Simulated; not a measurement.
The seaborgium ion Sg+ inside a hard spherical wall (all orbitals vanish at R), configuration held at [Rn] 5f14 6d3 7s2 and not refilled when levels cross. Calculated with a radial shooting solver on a logarithmic mesh with Libxc functionals: scalar-relativistic Kohn-Sham, LDA (Slater exchange, VWN5 correlation), spin-unpolarised, spherical densities, finite nucleus; Fermi nuclear charge, rms radius 5.97 fm (estimated from 0.836 A^(1/3) + 0.57 fm). Eigenvalues in eV, with the zero of energy where the potential of the charges vanishes at infinity; a dash marks a level that is unbound or too diffuse for the functional's potential to be trusted. A positive occupied level is held by the wall or, in an anion where self-interaction has pushed it up, behind a barrier. The pressure on the wall is -dE/dV.

R (bohr)  E (hartree)  kinetic (hartree)    e(6p)    e(5f)    e(7s)    e(6d)  e(7p, empty)  e(7d, empty)  pressure (GPa)
free      -40435.0473          51203.165  -49.724  -39.086  -14.456  -12.125        -7.011        -2.119               0
15        -40435.0473          51203.165  -49.724  -39.086  -14.456  -12.125        -7.011        -2.057        < 0.0001
10        -40435.0473          51203.165  -49.722  -39.085  -14.455  -12.123        -6.993        -1.427        0.000782
7         -40435.0438          51203.206  -49.579  -38.936  -14.331  -11.996        -6.502         1.425           0.280
3.5       -40434.0609          51208.472  -41.671  -30.164   -1.577   -3.059        16.725        44.783             316
3         -40432.6798          51214.907  -35.977  -23.711   11.943    4.837        37.807        75.230            1130
2.5       -40428.7254          51232.464  -23.823  -10.728   44.249   22.448        83.644        135.40            4980
1.5       -40355.7840          51508.003   126.39   101.15   412.98   224.76        529.40        644.98          255000

Run times: 8 timed runs behind this took 0.17 to 0.2 s of wall time each (median 0.19 s), on one thread (processor not recorded).
